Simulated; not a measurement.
The numbers below are computed, except where a source is named.
Np18+, configuration [Xe] 4f14 5d7 (the NIST ground configuration). Code: a radial shooting solver on a logarithmic mesh with Libxc functionals. Model: Dirac Kohn-Sham, LDA (Slater exchange, Perdew-Zunger correlation), spin-unpolarised, spherical densities, finite nucleus; open shells fill j = l - 1/2 first; Fermi nuclear charge, rms radius 5.7436 fm.

Unscreened Slater integrals over Kohn-Sham orbitals (eV). Large and small components are both included. Empty in this configuration: 6s1/2.

integral,value
"F0(5d5/2,5d5/2)",30.502
"F2(5d5/2,5d5/2)",16.277
"F4(5d5/2,5d5/2)",11.215
"F0(5d5/2,5d3/2)",30.872
"F2(5d5/2,5d3/2)",16.449
"G2(5d5/2,5d3/2)",16.395
"G4(5d5/2,5d3/2)",11.297
"F0(5d5/2,5p3/2)",31.902
"F2(5d5/2,5p3/2)",16.940
"G1(5d5/2,5p3/2)",21.368
"G3(5d5/2,5p3/2)",13.597
"F0(5d5/2,5p1/2)",33.136
"G3(5d5/2,5p1/2)",12.630
"F0(5d5/2,6s1/2)",23.837
"G2(5d5/2,6s1/2)",4.2999
"F0(5d3/2,5d3/2)",31.263
"F2(5d3/2,5d3/2)",16.661
"F0(5d3/2,5p3/2)",32.347
"F2(5d3/2,5p3/2)",17.250
"G1(5d3/2,5p3/2)",21.889
"G3(5d3/2,5p3/2)",13.944
"F0(5d3/2,5p1/2)",33.663
"G1(5d3/2,5p1/2)",20.966
"F0(5d3/2,6s1/2)",23.983
"G2(5d3/2,6s1/2)",3.9614
"F0(5p3/2,5p3/2)",33.592
"F2(5p3/2,5p3/2)",18.146
"F0(5p3/2,5p1/2)",35.121
"G2(5p3/2,5p1/2)",17.892
"F0(5p3/2,6s1/2)",24.386
"G1(5p3/2,6s1/2)",2.7955
"F0(5p1/2,5p1/2)",37.019
"F0(5p1/2,6s1/2)",24.890
"G1(5p1/2,6s1/2)",2.3353
"F0(6s1/2,6s1/2)",20.884

Time and hardware: the run behind this took 0.17 s of wall time on one thread (processor not recorded).
